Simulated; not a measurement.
Rf III, 102 electrons, occupied as [Rn] 5f12 6d2 7s2 (not the ground configuration). All-electron calculation, scalar-relativistic Kohn-Sham, PBE, spin-polarised, spherical densities, finite nucleus; open shells are filled with parallel spins first (spin-orbit coupling, left out, can overturn this in heavy ions); Fermi nuclear charge, rms radius 5.95 fm (estimated from 0.836 A^(1/3) + 0.57 fm). Program: a radial shooting solver on a logarithmic mesh with Libxc functionals.

Normalised radial functions P(r) = r R(r), r in bohr:

r	7s up	6d up
0.0008994	0.0401	0.0000
0.001219	0.0468	0.0000
0.001665	0.0537	0.0001
0.002275	0.0600	0.0001
0.003108	0.0642	0.0003
0.004246	0.0644	0.0007
0.005801	0.0578	0.0016
0.007861	0.0419	0.0034
0.01074	0.0136	0.0074
0.01467	-0.0257	0.0154
0.02004	-0.0676	0.0309
0.02738	-0.0932	0.0581
0.03741	-0.0760	0.0996
0.0507	-0.0043	0.1479
0.06927	0.0944	0.1799
0.09463	0.1270	0.1456
0.1293	0.0155	0.0079
0.1766	-0.1523	-0.1793
0.2413	-0.1318	-0.2384
0.327	0.1166	-0.0377
0.4467	0.2439	0.2844
0.6103	-0.0368	0.3431
0.8338	-0.3640	-0.0164
1.139	-0.2250	-0.5102
1.544	0.2835	-0.7764
2.109	0.6900	-0.7199
2.881	0.6678	-0.4585
3.936	0.3620	-0.1939
5.377	0.1079	-0.0494
7.346	0.0150	-0.0062

7s up: eigenvalue -22.496 eV, 6 radial nodes at r = 0.0121, 0.0514, 0.133, 0.288, 0.593, 1.32 bohr, <r> = 2.67 bohr, 90 % of the charge inside 3.80 bohr. 6d up: eigenvalue -22.076 eV, 3 radial nodes at r = 0.131, 0.339, 0.825 bohr, <r> = 2.04 bohr, 90 % of the charge inside 3.04 bohr.

Timing: the calculation behind this took 0.39 s on one thread (processor not recorded).
